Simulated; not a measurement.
Reactions of `BB(O)S`.

Gas-phase electronic energies from the program, PBE0-D4/def2-TZVP geometries. CCSD(T)/CBS adds triple-zeta CCSD(T) − MP2 to the extrapolated MP2 energy (def2 sets, frozen cores). This one scheme is used for every species. DFT in def2-TZVPP. For Br outer-core shells are correlated without core-valence functions, which leaves a few kJ/mol of doubt a bond. Scalar relativity is left out up to krypton. Each species was taken in one conformer, which may not be the lowest.

```tsv
reaction	CCSD(T)/CBS(def2) (eV)
`BB(O)S` → `OBBS`	?
`BB(O)S` + `C=NC[SiH3]` → `BB(O)N=C` + `[SiH3]CS`	-0.01
`BB(O)S` + CH₄ → `BB(C)O` + H₂S	0.78
`BB(O)S` + CH₃OH → `COB(O)S` + BH₃	-1.51
`BB(O)S` + `CNCF` → `BN(C)CF` + `OBS`	-1.77
`BB(O)S` + `CO[CH2][AlH][OH]` → `COB(O)S` + `B[CH2][AlH][OH]`	?
`BB(O)S` + H₂O → `OB(O)S` + BH₃	-1.37
`BB(O)S` + `CC(N)F` → `BB(N)O` + `CC(F)S`	-0.19
`BB(O)S` + `N[SiH](F)F` → `BN[SiH](F)F` + `OBS`	-1.65
`BB(O)S` + HBr → `BB(O)Br` + H₂S	?
```

Task: Fill in the missing values. (Estimate.)

Result: Computed: `BB(O)S` → `OBBS`: -0.31 eV; `BB(O)S` + `CO[CH2][AlH][OH]` → `COB(O)S` + `B[CH2][AlH][OH]`: -3.12 eV; `BB(O)S` + HBr → `BB(O)Br` + H₂S: -0.30 eV.

Largest T1 diagnostic: 0.016, for `OBBS`.

Wall-clock times of runs on species here (2 to 12 atoms): PBE0-D4/def2-TZVPP single point (25 runs), 0.2 to 7 s each; PBE0-D4/def2-TZVP vibrational analysis (23 runs), 0.8 s to 4.3 min each. They ran on 2 to 4 threads of various AMD EPYC, Arm Neoverse and Intel Xeon processors (where recorded). Some hosts were shared with other jobs. The program was a development build.
